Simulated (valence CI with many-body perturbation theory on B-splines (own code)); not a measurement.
The numbers below are computed, except where a source is named.
## Og XIV in three bases

Method: relativistic CI+MBPT: five valence electrons over a frozen Dirac-Fock core [Rn] 5f14, radial functions for each j: 7 s, 7 p, 8 d, 6 f, 4 g, 1 h, with the one-electron correlation potential Σ1, the two-electron term Σ2, the three-electron term Σ3, Breit, model QED; selected CI, second order for the rest, scaled by the run's own slope (own B-spline code, finite nucleus).

No measured spectrum was set against this ion. As an estimate, terms of the open shell hold to 2 to 4 % of their energy, and close levels can change places. Among the levels kept, up to 520 cm⁻¹ of a level comes from second order outside the variational space, and about a tenth of that is noise between levels of different J, which matters for small intervals. Only levels of the ground parity were solved; by the run's estimate the other parity begins above the list, which can be wrong where configurations are misplaced. The start configuration was taken from a lighter ion of the sequence.

The reference run has the lowest level (6d3/2^4 6d5/2) J=5/2 and an ionisation energy of 224.790 eV. Its largest variational space holds 19997 state functions.

Levels are named by their leading jj configuration (3d3/2^4 stands for four electrons in 3d with j = 3/2), which in mixed levels can hold well under half, so a name can repeat and another be missing. Letters in brackets count levels of one name in rising energy.

Changed runs:
A. basis 6 s, 6 p, 5 d, 5 f, 1 g
B. basis 5 s, 5 p, 4 d, 4 f

Excitation energies of the reference run in cm⁻¹, and shifts in cm⁻¹:

```
                      Level  Reference       A       B
(6d3/2^3 6d5/2^2) J=5/2 [a]      54312    -256    -616
(6d3/2^3 6d5/2^2) J=7/2 [a]      68627     -69    +594
(6d3/2^3 6d5/2^2) J=3/2 [a]      70121     -68    +347
   (6d3/2^3 6d5/2^2) J=11/2      72767     +38    +867
    (6d3/2^3 6d5/2^2) J=9/2      76950     +12   +1162
(6d3/2^3 6d5/2^2) J=5/2 [b]      79459    -5.7   +1193
    (6d3/2^3 6d5/2^2) J=1/2      82221     -26    +936
(6d3/2^3 6d5/2^2) J=7/2 [b]      85830     +98   +1675
(6d3/2^3 6d5/2^2) J=3/2 [b]     103184    +188   +1776
(6d3/2^2 6d5/2^3) J=5/2 [a]     122588    -263    -358
(6d3/2^2 6d5/2^3) J=7/2 [a]     132320    -210    +436
   (6d3/2^2 6d5/2^3) J=11/2     135479     -90    +743
     Ionisation energy (eV)    224.790  -0.085  -0.253
```

Time and hardware: 3 timed runs behind this needed 96 s to 4.3 min of wall time each, on one thread of Arm Neoverse V2. The hosts were shared with other jobs, which can slow a run.
